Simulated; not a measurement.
Reactions of CH₃FOSn (`C[O][Sn][F]`).

Program: an electronic-structure code. Geometries: PBE0-D4/def2-TZVP. ΔE: electronic, gas phase. CCSD(T)/CBS adds triple-zeta CCSD(T) − MP2 to the extrapolated MP2 energy (def2 sets, frozen cores). This one scheme is used for every species, atoms too. Open shells (•) are unrestricted, without spin–orbit coupling. Spin–orbit coupling would lower the free atoms: a little for C, F, O; strongly for Sn. Elements past krypton have def2 core potentials. Bonds to Br, Ge, Sn are less sure, by a few kJ/mol each and by 10 to 20 or more in all where they break to atoms, as the def2 sets lack core-valence functions. Scalar relativity is left out up to krypton. One conformer a species, not always the lowest.

(1) Order these by ΔE at CCSD(T)/CBS, lowest first. (Estimate.)
A. `C[O][Sn][F]` + HBr → `[F][Sn][Br]` + CH₃OH
B. `C[O][Sn][F]` + `CSC(C)N` → `C[O][Sn][CH3]` + `CSC(N)F`
C. `C[O][Sn][F]` + H–F → `[F][Sn][F]` + CH₃OH
D. `C[O][Sn][F]` → C• + F• + 3 H• + O• + Sn•
E. `C[O][Sn][F]` + `CS[SiH2][SiH3]` → `C[S][Sn][F]` + `CO[SiH2][SiH3]`
F. `C[O][Sn][F]` + `[CH3][Ge]([OH])([F])[Cl]` → `C[O][Sn][OH]` + `[CH3][Ge]([F])([F])[Cl]`
G. `C[O][Sn][F]` + H₂S → `[F][Sn][SH]` + CH₃OH
H. `C[O][Sn][F]` + H₂O → `C[O][Sn][OH]` + H–F

Largest T1 diagnostic: 0.017, for `C[O][Sn][F]`.

## Answers

(1) A (-68.2 kJ/mol), E (-44.7 kJ/mol), C (-28.1 kJ/mol), G (-19.6 kJ/mol), F (+25.2 kJ/mol), H (+45.1 kJ/mol), B (+169.6 kJ/mol), D (+2556.4 kJ/mol).

Wall-clock times of runs on species here: PBE0-D4/def2-TZVP vibrational analysis (15 runs), 0.8 s to 2.9 min each. They ran on 2 to 4 threads of various AMD EPYC and Arm Neoverse processors (where recorded), plus one NVIDIA H100 GPU for 2 of the runs. Some shared hosts and GPUs; development build.
